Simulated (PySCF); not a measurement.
PySCF input:

```python
from pyscf import gto, scf, dft

mol = gto.M(
    atom='''
    C     0.46427946   -0.48240700    0.01662363
    C    -0.82872389   -0.29631369    0.06169665
    F    -1.71110156   -1.27296619    0.17958185
    F    -1.44309498    0.87950949   -0.00273059
    Cl    1.79849620    0.48314321   -0.12126959
    ''',
    basis='def2-tzvpd',
    charge=0,
    spin=1,
    verbose=4,
)

mf = scf.UHF(mol).density_fit(auxbasis='def2-universal-jkfit')
mf.conv_tol = 1e-9
mf.max_cycle = 100
mf.max_memory = 1500
mf.kernel()
if not mf.converged:
    mf = mf.newton()
    mf.kernel(mf.make_rdm1())
for _ in range(2):
    mo, _, stable, _ = mf.stability(return_status=True)
    if stable:
        break
    mf.kernel(mf.make_rdm1(mo, mf.mo_occ))
mf.analyze()
```

**Question.** Predict the final energy.

**Answer.** -734.13325 Eh (HF/def2-TZVPD).

The determinant is spin-contaminated: <S^2> is 0.93 against 0.75 for a pure state.
